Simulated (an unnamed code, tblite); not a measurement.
Series AlH2X: gap (eV) at several levels, gas phase, relaxed structures; the unnamed code, xTB through tblite. Core potentials for I in the def2 sets, no spin–orbit coupling. A dash marks a value that wasn't run or was left out as unsound. The structures are stationary points that may keep the symmetry of their start.

| species | state | geometry | GFN1-xTB | GFN2-xTB | PBE-D4/def2-SVP | PBE-D4/def2-TZVP | PBE0-D4/def2-SVP | BHLYP-D4/def2-TZVP |
| --- | --- | --- | --- | --- | --- | --- | --- | --- |
| AlH2Cl | singlet | r2SCAN-D4/def2-TZVP | 5.97 | 4.79 | 4.83 | 4.87 | 6.92 | 8.93 |
| AlH2Br | singlet | B3LYP-D4/def2-TZVP | 5.70 | 4.90 | 4.44 | 4.51 | 6.46 | 8.40 |
| AlH2F | singlet | PBE0-D4/def2-TZVP | 5.91 | 4.72 | 5.34 | 5.32 | 7.48 | – |
| AlH2(CN) (CH2AlN) | singlet | r2SCAN-D4/def2-TZVP | 5.45 | 3.79 | 4.57 | 4.58 | 6.66 | 8.68 |
| AlH2(OH) (AlOH3) | singlet | r2SCAN-D4/def2-TZVP | 6.28 | 4.87 | 5.32 | 5.31 | 7.48 | 9.42 |
| AlH2(NCO) (CH2AlNO) | singlet | r2SCAN-D4/def2-TZVP | 5.72 | 4.85 | 4.48 | 4.53 | 6.59 | 8.62 |
| AlH2(NCS) (CH2AlNS) | singlet | r2SCAN-D4/def2-TZVP | 4.26 | 3.89 | 3.48 | 3.51 | 5.34 | – |
| AlH2(SiH3) (AlSiH5) | singlet | r2SCAN-D4/def2-TZVP | 4.18 | 3.42 | 3.70 | 3.67 | 5.54 | 7.27 |
| AlH2Me (CH5Al) | singlet | PBE-D4/def2-TZVP | 5.81 | 4.72 | 4.72 | 4.73 | 6.79 | 8.69 |
| AlH2(OMe) (CH5AlO) | singlet | r2SCAN-D4/def2-TZVP | 5.68 | 4.76 | 4.62 | 4.60 | 6.84 | – |

(1) Estimate the rows for AlH2I (singlet, PBE-D4/def2-TZVP geometry); AlH2(CCH) (C2H3Al) (singlet, PBE-D4/def2-TZVP geometry); AlH2(NH2) (AlNH4) (singlet, r2SCAN-D4/def2-TZVP geometry); AlH2(CF3) (CH2AlF3) (singlet, PBE-D4/def2-SVP geometry).

(1) 
```
            species    state             geometry  GFN1-xTB  GFN2-xTB  PBE-D4/def2-SVP  PBE-D4/def2-TZVP  PBE0-D4/def2-SVP  BHLYP-D4/def2-TZVP
              AlH2I  singlet     PBE-D4/def2-TZVP      5.50      4.83             3.83              3.91              5.68                7.48
 AlH2(CCH) (C2H3Al)  singlet     PBE-D4/def2-TZVP      5.94      5.00             4.11              4.16              6.11                7.97
  AlH2(NH2) (AlNH4)  singlet  r2SCAN-D4/def2-TZVP      5.18      4.77             4.85              4.83              6.97                   –
AlH2(CF3) (CH2AlF3)  singlet      PBE-D4/def2-SVP      5.33      4.28             4.17              4.33              6.52                8.83
```

Over the 10 species that have every level, the mean is 5.59 at GFN1-xTB, 4.55 at GFN2-xTB, 4.42 at PBE-D4/def2-SVP, 4.46 at PBE-D4/def2-TZVP, 6.47 at PBE0-D4/def2-SVP, 8.43 at BHLYP-D4/def2-TZVP. Orbital gaps grow with the share of exact exchange and aren't one observable across functionals.

Cost: timed runs behind this (inputs of 4 to 8 atoms), on various AMD EPYC, Arm Neoverse and Intel Xeon processors. Among them: PBE0-D4/def2-SVP single point in the unnamed code (14 runs, 4 to 8 atoms), 0.15 to 0.8 s each on 2 to 4 threads; PBE-D4/def2-TZVP single point in the unnamed code (38 runs, 4 to 8 atoms), 0.2 to 4.3 s each on 2 to 4 threads; PBE0-D4/def2-TZVP relaxation in the unnamed code (4 atoms), 1.2 s on 4 threads; B3LYP-D4/def2-TZVP relaxation in the unnamed code (4 atoms), 3.2 s on 4 threads; PBE-D4/def2-SVP relaxation in the unnamed code (7 atoms), 13 s on 4 threads. The hosts were shared with other jobs. The unnamed code was a development build.
